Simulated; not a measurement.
A set of 12 reactions (redistribution), with CCSD(T)/CBS values in kJ/mol:

| reaction | ΔE |
| --- | --- |
| `CO[SiH](F)O[SiH2]F` + `C[Se]C` → `CO[SiH](F)[Se]C` + `CO[SiH2]F` | 130.2 |
| `[F][Zr]([F])([F])[I]` + `[Cl][Zr]([Cl])([Cl])[I]` → `[F][Zr]([F])([I])[I]` + `[F][Zr]([Cl])([Cl])[Cl]` | 4.0 |
| `N[SiH](F)[SiH2]O` + `CBCCF` → `CBC[SiH2]O` + `N[SiH](F)CF` | -52.5 |
| `BCBC` + `OBCCl` → `BCBCl` + `CCBO` | -96.0 |
| `Cl[Si]Cl` + `[OH][SnH2][F]` → `F[Si]Cl` + `[OH][SnH2][Cl]` | -76.4 |
| `[BH2][Zn][F]` + `NC1O[SiH2]O1` → `[BH2][Zn][NH2]` + `FC1O[SiH2]O1` | 75.6 |
| `C=[C]([AlH2])[SnH3]` + `B[SiH](N)Cl` → `B[SiH](Cl)[SnH3]` + `C=[C](N)[AlH2]` | 58.8 |
| `[Cl][Hf]([Cl])([Cl])[Br]` + `[OH][In]([F])[Br]` → `[F][Hf]([Cl])([Cl])[Cl]` + `[OH][In]([Br])[Br]` | -95.8 |
| `C[Se]B[SiH3]` + `C[NH][In]([F])[F]` → `C[Se][In]([F])[F]` + `CNB[SiH3]` | -151.4 |
| `N[SiH](O)F` + `OB(F)[SiH2][SiH3]` → `N[SiH](F)[SiH2][SiH3]` + `OB(O)F` | -21.3 |
| `[AlH2][Br]` + `CC(C)BN` → `[NH2][AlH][Br]` + `BC(C)C` | 41.6 |
| `[F][In]([Br])[Br]` + `CB(O)[SiH2][SiH3]` → `[CH3][In]([Br])[Br]` + `OB(F)[SiH2][SiH3]` | -93.2 |

Isolated molecules relaxed with PBE0-D4/def2-TZVP; ΔE leaves out vibrations. CCSD(T)/CBS adds triple-zeta CCSD(T) − MP2 to the extrapolated MP2 energy (def2 sets, frozen cores). This one scheme is used for every species. Functionals use def2-TZVPP. B3LYP here is the variant with VWN-RPA as its local correlation; programs differ in this. Elements past krypton have def2 core potentials. For Br, Hf, I, In, Se, Sn, Zr outer-core shells are correlated without core-valence functions, which leaves a few kJ/mol of doubt a bond. Scalar relativity is left out up to krypton. One conformer a species, not always the lowest. Close contacts that the SMILES don't draw, and that count in the energies: Cl···B 2.18 Å in `B[SiH](N)Cl`.

Question: Give the mean, mean absolute and largest difference (level minus CCSD(T)/CBS, kJ/mol) for: PBE0-D4, B3LYP-D4, ωB97X-V, ωB97M-V, B2PLYP, r2SCAN, B3LYP, HF/def2-TZVPP, MP2/def2-TZVPP, SCS-MP2/def2-TZVPP, CCSD/def2-TZVPP, CCSD(T)/def2-TZVPP, HF/def2-QZVPP, CCSD/CBS(def2). (Best estimate.)

Answer: the program gave:
```
             level  mean  mean absolute  largest
           PBE0-D4  -3.9            7.7    -22.0
          B3LYP-D4  -2.4            4.7    -14.2
           ωB97X-V  -1.5            3.8     -8.9
           ωB97M-V  -3.0            3.9    -11.8
            B2PLYP  -1.7            2.2     -8.3
            r2SCAN  -3.4            5.4    -18.8
             B3LYP  -3.2            5.0    -15.7
     HF/def2-TZVPP  -2.8            9.7     28.8
    MP2/def2-TZVPP  -1.1            4.3    -11.5
SCS-MP2/def2-TZVPP  -0.2            3.9     11.0
   CCSD/def2-TZVPP  -1.5            4.0     -8.9
CCSD(T)/def2-TZVPP  -1.0            2.8     -7.3
     HF/def2-QZVPP  -2.0            9.8     29.6
    CCSD/CBS(def2)  -0.6            1.9      4.4
```

The largest T1 diagnostic in the set is 0.016, for `[BH2][Zn][F]` (customary mark 0.02).

CCSD(T)/CBS is a level of theory with its own doubt, and the functionals carry their triple-zeta basis error, so these figures describe this set and don't rank the functionals.

Wall-clock times of runs on species here (3 to 15 atoms): PBE0-D4/def2-TZVPP single point (47 runs), 0.86 to 6 s each on 2 to 4 threads, plus one NVIDIA H100 GPU for 2 of the runs; wB97X-V/def2-TZVPP single point (47 runs), 2 to 15 s each on 2 to 4 threads, plus one NVIDIA H100 GPU for 2 of the runs; wB97M-V/def2-TZVPP single point (47 runs), 3.5 to 21 s each on 2 to 4 threads, plus one NVIDIA H100 GPU for 2 of the runs; CCSD(T)/def2-QZVPP single point (4 runs), 2.8 to 13 s each on 2 threads, plus one NVIDIA H100 GPU for 3 of the runs; PBE0-D4/def2-TZVP relaxation (47 runs), 6 s to 3 min each on 2 to 4 threads, plus one NVIDIA H100 GPU for 2 of the runs; PBE0-D4/def2-TZVP vibrational analysis (39 runs), 7.5 s to 5.3 min each on 2 to 4 threads. They ran on various AMD EPYC, Arm Neoverse and Intel Xeon processors (where recorded). Some hosts and some GPUs were shared, and the program was a development build.
